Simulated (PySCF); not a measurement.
Method: PySCF with PBE-D3(BJ)/def2-TZVP // PBE0-D3(BJ)/def2-TZVP.

```python
import json, numpy as np
from pyscf import gto, dft
from fastk import lowrank_exchange
atoms = """
Si     1.594650     0.389120    -1.479550
C      0.970640     0.903660     0.028260
Si    -0.745380     0.563390     0.513650
Si    -1.662520    -1.392970     0.315330
H      3.002580     0.595100    -1.886710
H      0.758940    -0.328630    -2.462470
H      1.611270     1.484350     0.687410
H     -1.278270     1.493950     1.542400
H     -3.145850    -1.445450     0.382190
H     -1.106070    -2.262530    -0.756690
"""
def scf(charge, spin, dm0=None):
    mol = gto.M(atom=atoms, basis='def2-tzvp', ecp={}, charge=charge, spin=spin, verbose=4, max_memory=1540)
    mf = dft.KS(mol, xc='pbe').density_fit(auxbasis="def2-universal-jkfit")
    mf.disp = 'd3bj'
    mf.grids.level = 3
    mf.conv_tol = 1e-8
    mf.max_cycle = 60
    mf.kernel(dm0)
    if not mf.converged:
        mf = mf.newton().run(mf.mo_coeff, mf.mo_occ).undo_soscf()
    return mf
mf = scf(0, 0)
lowrank_exchange(mf)  # same exchange matrices as the stock routine, built faster for response steps
e, occ = np.ravel(mf.mo_energy), np.ravel(mf.mo_occ)
ev = 27.211386245988
occupied, empty = np.sort(e[occ > 0]) * ev, np.sort(e[occ == 0]) * ev
print("highest occupied levels (eV):", np.round(occupied[-6:], 3))
print("lowest empty levels (eV):", np.round(empty[:6], 3))
res = dict(converged=bool(mf.converged), energy=mf.e_tot, dispersion=float(mf.get_dispersion()) if mf.do_disp() else 0.0, nlc=bool(mf.do_nlc()), nao=mf.mol.nao, cycles=mf.cycles,
           occupied=occupied[-8:].tolist(), empty=empty[:8].tolist(), dipole=mf.dip_moment().tolist(), s2=float(mf.spin_square()[0]),
           mulliken=mf.mulliken_pop(verbose=3)[1].tolist(), meta_lowdin=mf.mulliken_meta(verbose=3)[1].tolist())
mf.grids = dft.gen_grid.Grids(mf.mol).set(level=1).build()  # coarser grid for the response steps
for singlet, n in ((True, 6), (False, 3)):
    td = mf.TDA(); td.singlet = singlet; td.nstates = n; td.conv_tol = 1e-4; td.kernel(); td.analyze(verbose=3)
    res["singlets" if singlet else "triplets"] = dict(e=(td.e * ev).tolist(), converged=np.ravel(td.converged).tolist(), f=td.oscillator_strength().tolist() if singlet else None)
dm = mf.make_rdm1()
res["vertical"] = []
for charge, spin in [(1, 1)]:
    ion = scf(charge, spin, np.array([dm / 2, dm / 2]) if dm.ndim == 2 else dm.sum(0))
    res["vertical"].append(dict(charge=charge, spin=spin, energy=ion.e_tot, converged=bool(ion.converged), s2=float(ion.spin_square()[0]), homo=float(np.ravel(ion.mo_energy)[np.ravel(ion.mo_occ) > 0].max() * ev)))
json.dump(res, open("result.json", "w"))
```

Output (fastk is a local helper that only speeds up exchange builds; the second block of atomic charges is the meta-Löwdin one):

```
nuclear repulsion = 231.462389174209
number of shells = 74
number of NR pGTOs = 283
number of NR cGTOs = 178
basis = def2-tzvp
ecp = {}

******** <class 'pyscf.df.df_jk.DFRKS'> ********
method = DFRKS
initial guess = minao
damping factor = 0
level_shift factor = 0
DIIS = <class 'pyscf.scf.diis.CDIIS'>
diis_start_cycle = 1
diis_space = 8
diis_damp = 0
SCF conv_tol = 1e-08
SCF conv_tol_grad = None
SCF max_cycles = 60
direct_scf = False
XC library pyscf.dft.libxc version 7.1.2
    S. Lehtola, C. Steigemann, M. J. T. Oliveira, and M. A. L. Marques,  SoftwareX 7, 1–5 (2018)
XC functionals = pbe
    J. P. Perdew, K. Burke, and M. Ernzerhof,  Phys. Rev. Lett. 77, 3865 (1996)
    J. P. Perdew, K. Burke, and M. Ernzerhof,  Phys. Rev. Lett. 78, 1396 (1997)
    J. P. Perdew, K. Burke, and M. Ernzerhof,  Phys. Rev. Lett. 77, 3865 (1996)
    J. P. Perdew, K. Burke, and M. Ernzerhof,  Phys. Rev. Lett. 78, 1396 (1997)
radial grids:
    Treutler-Ahlrichs [JCP 102, 346 (1995); DOI:10.1063/1.469408] (M4) radial grids

becke partition: Becke, JCP 88, 2547 (1988); DOI:10.1063/1.454033
grids dens level: 3
symmetrized grids: False
small_rho_cutoff = 0
Initial guess from minao.
tot grids = 130512
Calc dispersion correction with DFTD3.
Parameters: xc=pbe, version=d3bj, atm=False
init E= -909.686900443745
  HOMO = -0.210138687576251  LUMO = -0.128418412208294  gap/eV = 2.22372
cycle= 1 E= -909.512302444073  delta_E= 0.175  |g|= 0.642  |ddm|= 2.52
  HOMO = -0.138362625043456  LUMO = -0.0671492721359037  gap/eV = 1.93781
cycle= 2 E= -908.801571311694  delta_E= 0.711  |g|= 1.45  |ddm|= 1.82
  HOMO = -0.174997487904768  LUMO = -0.105588103432488  gap/eV = 1.88873
cycle= 3 E= -909.601989807623  delta_E= -0.8  |g|= 0.251  |ddm|= 1.59
  HOMO = -0.180581720778537  LUMO = -0.108238976122188  gap/eV = 1.96855
cycle= 4 E= -909.606593961695  delta_E= -0.0046  |g|= 0.212  |ddm|= 0.509
  HOMO = -0.173649712791413  LUMO = -0.112865415311322  gap/eV = 1.65402
cycle= 5 E= -909.625107091378  delta_E= -0.0185  |g|= 0.0925  |ddm|= 0.418
  HOMO = -0.176332708388284  LUMO = -0.109921182690798  gap/eV = 1.80715
cycle= 6 E= -909.62947992357  delta_E= -0.00437  |g|= 0.027  |ddm|= 0.171
  HOMO = -0.1750646351284  LUMO = -0.111246652754236  gap/eV = 1.73658
cycle= 7 E= -909.629796124839  delta_E= -0.000316  |g|= 0.00576  |ddm|= 0.0438
  HOMO = -0.175602427091427  LUMO = -0.111122300238414  gap/eV = 1.75459
cycle= 8 E= -909.629809788751  delta_E= -1.37e-05  |g|= 0.00182  |ddm|= 0.00928
  HOMO = -0.175424530365405  LUMO = -0.111101739764134  gap/eV = 1.75031
cycle= 9 E= -909.629811106588  delta_E= -1.32e-06  |g|= 0.000349  |ddm|= 0.00251
  HOMO = -0.175475093259653  LUMO = -0.111123255326273  gap/eV = 1.75110
cycle= 10 E= -909.629811160532  delta_E= -5.39e-08  |g|= 0.000113  |ddm|= 0.000662
  HOMO = -0.175468913317026  LUMO = -0.111118762349236  gap/eV = 1.75106
cycle= 11 E= -909.62981116603  delta_E= -5.5e-09  |g|= 3.41e-05  |ddm|= 0.000156
  HOMO = -0.175466804758745  LUMO = -0.111120396087184  gap/eV = 1.75095
Extra cycle  E= -909.62981116419  delta_E= 1.84e-09  |g|= 6.93e-05  |ddm|= 0.000141
converged SCF energy = -909.62981116419
highest occupied levels (eV): [-9.058 -8.54  -8.054 -7.66  -6.532 -4.775]
lowest empty levels (eV): [-3.024 -1.818 -0.839 -0.421 -0.034  0.409]
Calc dispersion correction with DFTD3.
Parameters: xc=pbe, version=d3bj, atm=False
Dipole moment(X, Y, Z, Debye):  1.88328,  0.72603, -1.16604
 ** Mulliken atomic charges  **
charge of    0Si =      0.14483
charge of    1C =     -0.31162
charge of    2Si =      0.09594
charge of    3Si =     -0.09810
charge of    4H =      0.00976
charge of    5H =      0.02590
charge of    6H =      0.14167
charge of    7H =     -0.00230
charge of    8H =      0.00091
charge of    9H =     -0.00698
 ** Mulliken atomic charges  **
charge of    0Si =      0.47684
charge of    1C =     -0.65630
charge of    2Si =      0.29078
charge of    3Si =     -0.03514
charge of    4H =     -0.05458
charge of    5H =     -0.04880
charge of    6H =      0.16160
charge of    7H =     -0.05268
charge of    8H =     -0.03728
charge of    9H =     -0.04444
tot grids = 39248

******** <class 'pyscf.tdscf.rks.TDA'> for <class 'pyscf.df.df_jk.DFRKS'> ********
nstates = 6 singlet
deg_eia_thresh = 1.000e-03
wfnsym = None
conv_tol = 0.0001
eigh lindep = 1e-12
eigh level_shift = 0
eigh max_cycle = 100

Excitation energies (eV)
[2.45025464 3.94460779 4.04053535 4.38583283 4.51307384 4.90592427]

** Singlet excitation energies and oscillator strengths **
Excited State   1:      2.45025 eV    506.01 nm  f=0.1142
Excited State   2:      3.94461 eV    314.31 nm  f=0.3063
Excited State   3:      4.04054 eV    306.85 nm  f=0.0023
Excited State   4:      4.38583 eV    282.69 nm  f=0.0721
Excited State   5:      4.51307 eV    274.72 nm  f=0.0776
Excited State   6:      4.90592 eV    252.72 nm  f=0.0176

******** <class 'pyscf.tdscf.rks.TDA'> for <class 'pyscf.df.df_jk.DFRKS'> ********
nstates = 3 triplet
deg_eia_thresh = 1.000e-03
wfnsym = None
conv_tol = 0.0001
eigh lindep = 1e-12
eigh level_shift = 0
eigh max_cycle = 100

Excitation energies (eV)
[1.31565576 2.41926558 3.09596771]

** Triplet excitation energies and oscillator strengths **
Excited State   1:      1.31566 eV    942.38 nm  f=0.0000
Excited State   2:      2.41927 eV    512.49 nm  f=0.0000
Excited State   3:      3.09597 eV    400.47 nm  f=0.0000

nuclear repulsion = 231.462389174209
number of shells = 74
number of NR pGTOs = 283
number of NR cGTOs = 178
basis = def2-tzvp
ecp = {}

******** <class 'pyscf.df.df_jk.DFUKS'> ********
method = DFUKS
initial guess = minao
damping factor = 0
level_shift factor = 0
DIIS = <class 'pyscf.scf.diis.CDIIS'>
diis_start_cycle = 1
diis_space = 8
diis_damp = 0
SCF conv_tol = 1e-08
SCF conv_tol_grad = None
SCF max_cycles = 60
direct_scf = False
number electrons alpha = 27  beta = 26
XC library pyscf.dft.libxc version 7.1.2
    S. Lehtola, C. Steigemann, M. J. T. Oliveira, and M. A. L. Marques,  SoftwareX 7, 1–5 (2018)
XC functionals = pbe
    J. P. Perdew, K. Burke, and M. Ernzerhof,  Phys. Rev. Lett. 77, 3865 (1996)
    J. P. Perdew, K. Burke, and M. Ernzerhof,  Phys. Rev. Lett. 78, 1396 (1997)
    J. P. Perdew, K. Burke, and M. Ernzerhof,  Phys. Rev. Lett. 77, 3865 (1996)
    J. P. Perdew, K. Burke, and M. Ernzerhof,  Phys. Rev. Lett. 78, 1396 (1997)
radial grids:
    Treutler-Ahlrichs [JCP 102, 346 (1995); DOI:10.1063/1.469408] (M4) radial grids

becke partition: Becke, JCP 88, 2547 (1988); DOI:10.1063/1.454033
grids dens level: 3
symmetrized grids: False
small_rho_cutoff = 0
tot grids = 130512
Calc dispersion correction with DFTD3.
Parameters: xc=pbe, version=d3bj, atm=False
init E= -909.62981116419
  alpha nocc = 27  HOMO = -0.175472034480752  LUMO = -0.111114429454219
  beta  nocc = 26  HOMO = -0.240034084944259  LUMO = -0.175472034480752

WARN: HOMO -0.175472034480752 >= LUMO -0.175472034480752

cycle= 1 E= -909.337455099378  delta_E= 0.292  |g|= 0.154  |ddm|= 0.506
  alpha nocc = 27  HOMO = -0.425672738020772  LUMO = -0.308899584330241
  beta  nocc = 26  HOMO = -0.444109203201631  LUMO = -0.405830391414298
  HOMO = -0.425672738021  LUMO = -0.405830391414  gap/eV = 0.53994
cycle= 2 E= -909.273873641607  delta_E= 0.0636  |g|= 0.308  |ddm|= 0.632
  alpha nocc = 27  HOMO = -0.398822948961964  LUMO = -0.290286517053676
  beta  nocc = 26  HOMO = -0.437676423676955  LUMO = -0.366106214664182
  HOMO = -0.398822948962  LUMO = -0.366106214664  gap/eV = 0.89027
cycle= 3 E= -909.35427544134  delta_E= -0.0804  |g|= 0.132  |ddm|= 0.419
  alpha nocc = 27  HOMO = -0.391746135911518  LUMO = -0.281168839177319
  beta  nocc = 26  HOMO = -0.41686141517512  LUMO = -0.358055790880314
  HOMO = -0.391746135912  LUMO = -0.35805579088  gap/eV = 0.91676
cycle= 4 E= -909.365244641492  delta_E= -0.011  |g|= 0.0303  |ddm|= 0.109
  alpha nocc = 27  HOMO = -0.389920406985915  LUMO = -0.276368126031009
  beta  nocc = 26  HOMO = -0.415607684542234  LUMO = -0.35363952826491
  HOMO = -0.389920406986  LUMO = -0.353639528265  gap/eV = 0.98725
cycle= 5 E= -909.365531151992  delta_E= -0.000287  |g|= 0.0209  |ddm|= 0.0446
  alpha nocc = 27  HOMO = -0.389681631427283  LUMO = -0.276338493560544
  beta  nocc = 26  HOMO = -0.414696877872213  LUMO = -0.351974463535896
  HOMO = -0.389681631427  LUMO = -0.351974463536  gap/eV = 1.02606
cycle= 6 E= -909.365835852098  delta_E= -0.000305  |g|= 0.00467  |ddm|= 0.0237
  alpha nocc = 27  HOMO = -0.389911475422924  LUMO = -0.276386248152686
  beta  nocc = 26  HOMO = -0.415406042282687  LUMO = -0.351807546247976
  HOMO = -0.389911475423  LUMO = -0.351807546248  gap/eV = 1.03686
cycle= 7 E= -909.36584920737  delta_E= -1.34e-05  |g|= 0.00281  |ddm|= 0.00808
  alpha nocc = 27  HOMO = -0.39013562114426  LUMO = -0.276370484052077
  beta  nocc = 26  HOMO = -0.415303914240646  LUMO = -0.351762583837957
  HOMO = -0.390135621144  LUMO = -0.351762583838  gap/eV = 1.04418
cycle= 8 E= -909.365855995486  delta_E= -6.79e-06  |g|= 0.000785  |ddm|= 0.00459
  alpha nocc = 27  HOMO = -0.390137149616525  LUMO = -0.276362540805327
  beta  nocc = 26  HOMO = -0.415382766533213  LUMO = -0.351735672024073
  HOMO = -0.390137149617  LUMO = -0.351735672024  gap/eV = 1.04496
cycle= 9 E= -909.365856464501  delta_E= -4.69e-07  |g|= 0.000261  |ddm|= 0.00111
  alpha nocc = 27  HOMO = -0.39014144437667  LUMO = -0.276346161333716
  beta  nocc = 26  HOMO = -0.41537237613127  LUMO = -0.351730731694737
  HOMO = -0.390141444377  LUMO = -0.351730731695  gap/eV = 1.04521
cycle= 10 E= -909.365856523431  delta_E= -5.89e-08  |g|= 6.25e-05  |ddm|= 0.000328
  alpha nocc = 27  HOMO = -0.39014163259446  LUMO = -0.276345296835704
  beta  nocc = 26  HOMO = -0.415373656055383  LUMO = -0.35173023569364
  HOMO = -0.390141632594  LUMO = -0.351730235694  gap/eV = 1.04523
cycle= 11 E= -909.365856527075  delta_E= -3.64e-09  |g|= 2.98e-05  |ddm|= 9.47e-05
  alpha nocc = 27  HOMO = -0.390138010622493  LUMO = -0.276343801886014
  beta  nocc = 26  HOMO = -0.415377780525855  LUMO = -0.351727205991729
  HOMO = -0.390138010622  LUMO = -0.351727205992  gap/eV = 1.04521
Extra cycle  E= -909.365856526238  delta_E= 8.36e-10  |g|= 4.75e-05  |ddm|= 8.33e-05
converged SCF energy = -909.365856526238  <S^2> = 0.75394774  2S+1 = 2.0039439
```

Cost: about 110 core-seconds (a rough figure).
